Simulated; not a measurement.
A set of 12 reactions (substitution), with CCSD(T)/CBS values in kJ/mol:

| reaction | ΔE |
| --- | --- |
| `BC[SiH](N)Cl` + HCl → `N[SiH](Cl)CCl` + BH₃ | 99.5 |
| `C#[C][GeH]([CH3])[F]` + `CNCN` → `C#CN(C)CN` + `[CH3][GeH2][F]` | 61.5 |
| `C=CC(C)(F)S` + HCl → `C=CC(C)(F)Cl` + H₂S | 9.1 |
| `C=C(C)C(=O)Cl` + CH₃OH → `C=C(C)C(=O)OC` + HCl | -58.7 |
| `CNC=O` + `OC(F)(F)F` → `O=COC(F)(F)F` + CH₃NH₂ | 62.9 |
| `CC(C)C=N` + `NBCl` → `N=CNBCl` + `CCC` | 21.2 |
| `[CH3][Ge]1([NH2])[BH][O]1` + `CCSS` → `CCSSC` + `[NH2][GeH]1[BH][O]1` | 38.0 |
| `BC(=C)Br` + `NCF` → `BC(=C)NCF` + HBr | -9.6 |
| `FC(F)O[SiH3]` + NH₃ → `NC(F)O[SiH3]` + H–F | -4.6 |
| `C[CH](C)[Sn][Cl]` + `O[SiH]([SiH3])S` → `CO[SiH]([SiH3])S` + `C[CH2][Sn][Cl]` | 48.5 |
| `C[Te][SiH](O)F` + `N=CF` → `C/N=C\F` + `O[SiH](F)[TeH]` | 25.0 |
| `OC1C=C1` + H–F → `FC1C=C1` + H₂O | -11.2 |

Isolated molecules relaxed with PBE0-D4/def2-TZVP; ΔE leaves out vibrations. CCSD(T)/CBS is the MP2 limit (def2-TZVPP, def2-QZVPP) plus CCSD(T) − MP2 in def2-TZVPP, frozen cores. This one scheme is used for every species. DFT in def2-TZVPP. B3LYP here is the variant with VWN-RPA as its local correlation; programs differ in this. def2 core potentials past Kr. For Br, Ge, Sn, Te outer-core shells are correlated without core-valence functions, which leaves a few kJ/mol of doubt a bond. Scalar relativity is left out up to krypton. One conformer a species, not always the lowest.

(1) Give the mean, mean absolute and largest difference (level minus CCSD(T)/CBS, kJ/mol) for: PBE0-D4, B3LYP-D4, ωB97X-V, r2SCAN, B3LYP, HF/def2-TZVPP, MP2/def2-TZVPP, SCS-MP2/def2-TZVPP, CCSD/def2-TZVPP, HF/def2-QZVPP, MP2/def2-QZVPP, SCS-MP2/def2-QZVPP, HF/CBS(def2), MP2/CBS(def2). (Estimate.)

The largest T1 diagnostic in the set is 0.016, for `[NH2][GeH]1[BH][O]1` (customary mark 0.02).

CCSD(T)/CBS is a level of theory with its own doubt, and the functionals carry their triple-zeta basis error, so these figures describe this set and don't rank the functionals.

Answers

(1) Computed: 
```
             level  mean  mean absolute  largest
           PBE0-D4  -2.9            6.1    -18.8
          B3LYP-D4  -4.4            6.9    -16.5
           ωB97X-V  -4.3            5.8    -11.7
            r2SCAN  -2.9            7.2    -15.6
             B3LYP  -4.5            8.1    -14.4
     HF/def2-TZVPP  -5.9           10.1    -20.6
    MP2/def2-TZVPP   1.5            2.0      4.2
SCS-MP2/def2-TZVPP  -0.2            2.2      4.4
   CCSD/def2-TZVPP  -0.9            3.4     -7.9
     HF/def2-QZVPP  -6.0           10.2    -21.0
    MP2/def2-QZVPP   1.8            2.8      5.7
SCS-MP2/def2-QZVPP   0.1            1.6      4.5
      HF/CBS(def2)  -6.0           10.2    -21.1
     MP2/CBS(def2)   2.0            3.4      7.0
```

Wall-clock times of runs on species here (2 to 15 atoms): PBE0-D4/def2-TZVPP single point (45 runs), 0.15 to 14 s each on 2 to 8 threads, plus one NVIDIA H100 GPU for 2 of the runs; CCSD(T)/def2-QZVPP single point (9 runs), 0.75 s to 5.7 min each on 2 threads; PBE0-D4/def2-TZVP relaxation (45 runs), 0.6 s to 4.1 min each on 2 to 8 threads, plus one NVIDIA H100 GPU for 2 of the runs; PBE0-D4/def2-TZVP vibrational analysis (37 runs), 0.8 s to 10 min each on 2 to 8 threads. They ran on various AMD EPYC, Arm Neoverse and Intel Xeon processors (where recorded). Some hosts and some GPUs were shared, so the times are rough. The program was a development build.
